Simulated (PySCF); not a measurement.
## [Eu(ox)]+ at several levels of theory

Computed with PySCF 2.14.0 (density fitting, no spin-orbit coupling) at the geometry relaxed with PBE0:

```xyz
7
[Eu(ox)]+ (singlet in the valence; each metal's 4f electrons, 6 of them, lie in its core potential, out of spins and levels)
Eu    0.0000    0.0000   -0.7878
O     1.2525    0.0000    0.8028
O    -1.2525    0.0000    0.8028
C     0.7849    0.0000    2.0932
C    -0.7849    0.0000    2.0932
O     1.4478    0.0000    3.0654
O    -1.4478    0.0000    3.0654
```

```tsv
level	basis	state	HOMO (eV)	gap (eV)	charge on Eu1 (e)	population of f-type functions on Eu1 (polarisation alone where 4f lies in the core)	dipole about the centre of mass (D)	largest force component (eV/Å)
PBE0	Eu lcecp-1-SVP with ECP52, O def2-SVP, C def2-SVP	singlet	-12.05	4.15	1.53	0.08	11.61	0.00
r2SCAN	the same	singlet	-10.86	2.79	1.51	0.08	11.30	0.47
PBE0	Eu lcecp-1-TZVP with ECP52, O def2-TZVP, C def2-TZVP	singlet	-12.02	4.16	1.71	0.08	11.97	0.42
```

In the lcecp rows the 4f levels are missing from HOMO and gap, and the state counts the valence alone.

Charges are Mulliken's, which hang on the basis. The relaxation used the grid (50, 194), these runs (75, 302) or, all-electron (x2c bases, spin-free X2C Hamiltonian), (99, 590).

(1) What does PBE with Eu lcecp-1-SVP with ECP52, O def2-SVP, C def2-SVP give here?

An lcecp potential fixes the number of 4f electrons, so in runs with it no electron can move into or out of that shell.

## Answers

(1) state singlet, HOMO (eV) -10.61, gap (eV) 2.04, charge on Eu1 (e) 1.37, population of f-type functions on Eu1 (polarisation alone where 4f lies in the core) 0.08, dipole about the centre of mass (D) 10.36, largest force component (eV/Å) 1.17. Time: 12 s on 2 threads of Arm Neoverse N1 (shared host), from an already converged density.
